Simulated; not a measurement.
Compare A (`BC(C)[SiH3]`) with its isomer B (`CB(C)[SiH3]`).

Gas-phase electronic energies from the program, PBE0-D4/def2-TZVP geometries. CCSD(T)/CBS adds triple-zeta CCSD(T) − MP2 to the extrapolated MP2 energy (def2 sets, frozen cores). DFT in def2-TZVPP. B3LYP here is the variant with VWN-RPA as its local correlation; programs differ in this.

Which is lower in electronic energy at CCSD(T)/CBS, and by how much? (An estimate is asked.)

The program gave: B, by 30.8 kJ/mol.

Give E(B) − E(A) in kJ/mol with r2SCAN-D4, CCSD(T)/def2-TZVPP, B3LYP-D4, PBE-D4, B3LYP, CCSD(T)/def2-SVP, ωB97M-V. (Best estimate.)

The program gave: r2SCAN-D4 -39.7, CCSD(T)/def2-TZVPP -30.4, B3LYP-D4 -36.3, PBE-D4 -42.7, B3LYP -39.7, CCSD(T)/def2-SVP -32.6, ωB97M-V -30.3. None reverses the order clearly.

Does the order hold for the free energy at 298.15 K (harmonic terms from PBE0-D4)? (Best estimate.)

The calculation gave: Yes: G(B) − G(A) = -34.4 kJ/mol. Modes under 60 cm⁻¹, often nearly free rotors, make the harmonic entropy too high.

Largest T1 diagnostic: 0.011.

Leaving LDA and LC-ωPBE aside and taking each functional with its dispersion term where it has one, the values, not all of them listed here, spread over 17.0 kJ/mol, from B97M-V to ωB97M-V. From BLYP to BHLYP (50 % exact exchange), in def2-TZVPP and without D4, E(B) − E(A) moves by +7.3 kJ/mol.

Wall times of runs on species here (13 atoms): PBE-D4/def2-TZVPP single point (2 runs), 1.8 to 1.9 s each; CCSD(T)/def2-SVP single point (2 runs), 2.3 to 2.7 s each; wB97M-V/def2-TZVPP single point (2 runs), 6.5 to 9 s each; PBE0-D4/def2-TZVP vibrational analysis (2 runs), 1.8 min each. They ran on 4 threads of Arm Neoverse V2 or Intel Xeon Platinum 8581C. The hosts were shared with other jobs. The program was a development build.
